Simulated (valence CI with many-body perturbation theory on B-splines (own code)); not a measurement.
Values are calculated unless marked as measured or tabulated.
## Hs74+: what each term of the Hamiltonian does

Method: configuration interaction combined with many-body perturbation theory (CI+MBPT): six valence electrons over a frozen Dirac-Fock core [Ar] 3d10, radial functions for each j: 9 s, 9 p, 8 d, 6 f, 3 g, 1 h, with the one-electron correlation potential Σ1, the two-electron term Σ2, the three-electron term Σ3, Breit, model QED; selected CI, second order for the rest, scaled by the run's own slope (own B-spline code, finite nucleus).

The last digits are not significant, and no measured levels were compared; by estimate large intervals hold to a few tenths of a per cent, small ones and those within an open d or f shell to about a per cent. Among the levels kept, up to 690 cm⁻¹ of a level comes from second order outside the variational space, and about a tenth of that is noise between levels of different J, which matters for small intervals.

Each rung adds one term. CI alone is the Dirac-Coulomb CI over the frozen core; QED comes last and gives the full result, which names the levels. Energies are above (4s^2 4p1/2^2 4p3/2^2) J=2 on the same rung, in Ry.

Levels are named by their leading jj configuration (3d3/2^4 stands for four electrons in 3d with j = 3/2), which in mixed levels can hold well under half, so a name can repeat and another be missing.

```
                         Level  CI alone       Σ1       Σ2       Σ3    Breit      QED    Full
    (4s^2 4p1/2^2 4p3/2^2) J=0     1.116   0.0000  -0.0110  -0.0039  +0.0179  +0.0001   1.120
(4s^2 4p1/2^2 4p3/2 4d3/2) J=2    20.956  -0.0333  -0.0287  +0.0030  -0.0170  -0.1209  20.759
(4s^2 4p1/2^2 4p3/2 4d3/2) J=0    21.324  -0.0332  -0.0294  +0.0031  +0.0048  -0.1214  21.148
(4s^2 4p1/2^2 4p3/2 4d3/2) J=1    21.475  -0.0332  -0.0380  +0.0020  -0.0145  -0.1217  21.270
(4s^2 4p1/2^2 4p3/2 4d3/2) J=3    21.507  -0.0332  -0.0315  +0.0009  -0.0324  -0.1208  21.290
(4s^2 4p1/2^2 4p3/2 4d5/2) J=4    31.601  -0.0128  -0.0323  +0.0037  -0.1904  -0.0990  31.271
(4s^2 4p1/2^2 4p3/2 4d5/2) J=2    32.248  -0.0127  -0.0593  +0.0021  -0.1793  -0.0999  31.899
(4s^2 4p1/2^2 4p3/2 4d5/2) J=3    33.522  -0.0128  -0.1025  -0.0040  -0.1863  -0.0998  33.116
(4s^2 4p1/2^2 4p3/2 4d5/2) J=1    33.998  -0.0127  -0.0857  -0.0065  -0.1633  -0.1002  33.630
    (4s^2 4p1/2^2 4d3/2^2) J=2    42.335  -0.0665  -0.0597  +0.0050  -0.0359  -0.2428  41.936
    (4s^2 4p1/2^2 4d3/2^2) J=0    43.527  -0.0662  -0.0710  +0.0009  -0.0094  -0.2426  43.139
(4s^2 4p1/2^2 4d3/2 4d5/2) J=3    53.381  -0.0434  -0.0813  +0.0035  -0.2077  -0.2124  52.839
(4s^2 4p1/2^2 4d3/2 4d5/2) J=4    53.588  -0.0397  -0.0660  +0.0026  -0.2304  -0.1987  53.056
(4s^2 4p1/2^2 4d3/2 4d5/2) J=2    53.919  -0.0434  -0.0932  +0.0022  -0.2031  -0.2132  53.368
(4s^2 4p1/2^2 4d3/2 4d5/2) J=1    54.300  -0.0459  -0.1089  +0.0019  -0.1755  -0.2217  53.750
(4s^2 4p1/2^2 4p3/2 4f5/2) J=3    55.380  -0.0237  -0.0884  -0.0268  -0.2500  -0.1359  54.855
(4s^2 4p1/2^2 4p3/2 4f5/2) J=2    55.497  -0.0075  -0.0574  -0.0205  -0.3133  -0.1062  54.992
(4s^2 4p1/2^2 4p3/2 4f5/2) J=1    55.706  +0.0127  -0.0291  -0.0197  -0.3758  -0.0621  55.232
      (4s^2 4p1/2 4p3/2^3) J=1    56.232  +0.0251  +0.0086  -0.0101  -0.4450  -0.0614  55.749
```

The middle columns are the shifts that each term adds.

(1) How does the ionisation energy move along the ladder, and which term matters most?

## Answers

(1) CI alone 5892.0, + Σ1 5893.7, + Σ2 5894.7, + Σ3 5893.9, + Breit 5887.9, + QED 5886.6 eV. The largest step is Breit, -6.0 eV. NIST lists 5880 ± 90 eV (theoretical).

Cost: the run behind this took 12 min of wall time on one thread of Intel Xeon at 2.3 GHz. The host was shared, so the time is rough.
